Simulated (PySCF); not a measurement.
Isomers of C7H8O2Si, mass 152.029 u with the commonest isotopes. The calculation used PBE0/pcSseg-1 in PySCF (dipole) on a GFN2-xTB geometry, gas phase. One conformer each, none proved a minimum here; rigid rotors.

**Question.** Order these by rotational constant C, largest first.
A. `[CH2:1]=[CH:2][C:3](=[O:4])[C:5]1=[CH:6][C:7](=[O:8])[SiH2:9][CH2:10]1` with C1–C2–C3–O4 -6°, C2–C3–C5–C6 -39°
B. `[CH2:1]=[c:2]1[o:3][c:4](=[CH2:5])[c:6]([CH:7]=[O:8])[c:9]1[SiH3:10]` with C4–C6–C7–O8 180°
C. `[O:1]=[C:2]1[CH:3]=[CH:4][CH:5]=[C:6]([CH2:7][SiH3:8])[C:9]1=[O:10]` with C5–C6–C7–Si8 -101°
D. `[CH3:1][C@@H:2]1[SiH2:3][C:4](=[O:5])[C@H:6]1[C:7]#[C:8][CH:9]=[O:10]` with C1–C2–Si3–C4 -127°, C2–Si3–C4–O5 -169°, Si3–C4–C6–C7 -132°, C1–C2–C6–C4 134°
E. `[CH2:1]=[C:2]=[C:3]([C:4]#[C:5][CH3:6])[SiH2:7][C:8](=[O:9])[OH:10]` with C2–C3–Si7–C8 -9°, C3–Si7–C8–O9 -96°, Si7–C8–O10–H -178°
F. `[CH2:1]=[C:2]=[C:3]([C:4]#[C:5][SiH2:6][CH3:7])[C:8](=[O:9])[OH:10]` with C2–C3–C8–O9 1°, C3–C8–O10–H 180°

**Answer.** B (668.9 MHz), C (645.2 MHz), A (538.8 MHz), D (497.3 MHz), E (481.5 MHz), F (414.0 MHz).

**Question.** Order these by dipole moment, largest first.
A. `[CH2:1]=[CH:2][C:3](=[O:4])[C:5]1=[CH:6][C:7](=[O:8])[SiH2:9][CH2:10]1` with C1–C2–C3–O4 -6°, C2–C3–C5–C6 -39°
B. `[CH2:1]=[c:2]1[o:3][c:4](=[CH2:5])[c:6]([CH:7]=[O:8])[c:9]1[SiH3:10]` with C4–C6–C7–O8 180°
C. `[O:1]=[C:2]1[CH:3]=[CH:4][CH:5]=[C:6]([CH2:7][SiH3:8])[C:9]1=[O:10]` with C5–C6–C7–Si8 -101°
D. `[CH3:1][C@@H:2]1[SiH2:3][C:4](=[O:5])[C@H:6]1[C:7]#[C:8][CH:9]=[O:10]` with C1–C2–Si3–C4 -127°, C2–Si3–C4–O5 -169°, Si3–C4–C6–C7 -132°, C1–C2–C6–C4 134°
E. `[CH2:1]=[C:2]=[C:3]([C:4]#[C:5][SiH2:6][CH3:7])[C:8](=[O:9])[OH:10]` with C2–C3–C8–O9 1°, C3–C8–O10–H 180°
F. `[CH2:1]=[C:2]=[C:3]([C:4]#[C:5][CH3:6])[SiH2:7][C:8](=[O:9])[OH:10]` with C2–C3–Si7–C8 -9°, C3–Si7–C8–O9 -96°, Si7–C8–O10–H -178°
G. `[CH2:1]=[C:2]=[C:3]([C:4]#[C:5][CH3:6])[C:7](=[O:8])[SiH2:9][OH:10]` with C2–C3–C7–O8 -4°, C3–C7–Si9–O10 -179°, C7–Si9–O10–H -1°

**Answer.** C (5.07 D), D (4.55 D), G (3.52 D), A (2.28 D), F (1.93 D), B (1.17 D), E (0.93 D).

**Question.** Order these by out-of-plane moment Σ m c² = (Ia + Ib − Ic)/2, smallest first.
A. `[CH2:1]=[C:2]=[C:3]([C:4]#[C:5][CH3:6])[SiH2:7][C:8](=[O:9])[OH:10]` with C2–C3–Si7–C8 -9°, C3–Si7–C8–O9 -96°, Si7–C8–O10–H -178°
B. `[O:1]=[C:2]1[CH:3]=[CH:4][CH:5]=[C:6]([CH2:7][SiH3:8])[C:9]1=[O:10]` with C5–C6–C7–Si8 -101°
C. `[CH2:1]=[C:2]=[C:3]([C:4]#[C:5][SiH2:6][CH3:7])[C:8](=[O:9])[OH:10]` with C2–C3–C8–O9 1°, C3–C8–O10–H 180°
D. `[CH2:1]=[C:2]=[C:3]([C:4]#[C:5][CH3:6])[C:7](=[O:8])[SiH2:9][OH:10]` with C2–C3–C7–O8 -4°, C3–C7–Si9–O10 -179°, C7–Si9–O10–H -1°
E. `[CH2:1]=[c:2]1[o:3][c:4](=[CH2:5])[c:6]([CH:7]=[O:8])[c:9]1[SiH3:10]` with C4–C6–C7–O8 180°
F. `[CH2:1]=[CH:2][C:3](=[O:4])[C:5]1=[CH:6][C:7](=[O:8])[SiH2:9][CH2:10]1` with C1–C2–C3–O4 -6°, C2–C3–C5–C6 -39°
G. `[CH3:1][C@@H:2]1[SiH2:3][C:4](=[O:5])[C@H:6]1[C:7]#[C:8][CH:9]=[O:10]` with C1–C2–Si3–C4 -127°, C2–Si3–C4–O5 -169°, Si3–C4–C6–C7 -132°, C1–C2–C6–C4 134°

**Answer.** E (3.13 u·Å²), C (6.22 u·Å²), D (6.59 u·Å²), F (18.24 u·Å²), B (37.07 u·Å²), A (45.85 u·Å²), G (56.70 u·Å²).

```
                         SMILES  point group  Ia (u·Å²)  Ib (u·Å²)  Ic (u·Å²)      κ  μa (D)  μb (D)  μc (D)
        C=C=C(C#C[SiH2]C)C(=O)O            –     269.72     963.39    1220.68  -0.85    0.83    0.41    0.04
C[C@@H]1[SiH2]C(=O)[C@H]1C#CC=O           C1     273.58     856.07    1016.26  -0.86    4.10    1.65    1.09
       C=c1oc(=C)c(C=O)c1[SiH3]           Cs     329.85     431.91     755.51   0.16    1.16    0.15    0.00
        C=C=C(C#CC)C(=O)[SiH2]O      near Cs     444.62     570.42    1001.85   0.21    3.50    0.39    0.08
        C=C=C(C#CC)[SiH2]C(=O)O           C1     242.90     898.44    1049.65  -0.90    1.24    0.63    1.34
        O=C1C=CC=C(C[SiH3])C1=O           C1     248.72     608.65     783.23  -0.73    1.40    4.87    0.22
      C=CC(=O)C1=CC(=O)[SiH2]C1           C1     211.21     763.21     937.94  -0.87    1.71    0.46    1.43
```

Timing: 7 timed runs behind this (PBE0/pcSseg-1 NMR shielding; inputs of 18 atoms) took 38 to 91 s of wall time each (median 56 s), on one thread of various Arm Neoverse and Intel Xeon processors. The hosts were shared with other jobs, which can slow a run.
